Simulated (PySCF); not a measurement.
Vertical excitations of a molecule C₃H₆BFO from TDA-LC-ωPBE/def2-SVPD run with PySCF, as energy in eV (oscillator strength): 7.55 (0.312), 7.78 (0.036), 8.22 (0.006), 8.52 (0.157), 8.70 (0.001), 8.95 (0.052), 9.09 (0.011), 9.36 (0.060), 9.59 (0.011), 9.83 (0.057). Lowest triplet (TDA): 4.16 eV. Geometry: B3LYP-D3(BJ)/def2-SVP. One conformer was computed; it need not be the lowest.

Question: Which molecule gave these data?
(A) CB(O)/C=C/F
(B) C/C=C/B(O)F
(C) CB1OC[C@H]1F
(D) C=CCB(O)F

Answer: D, C=CCB(O)F
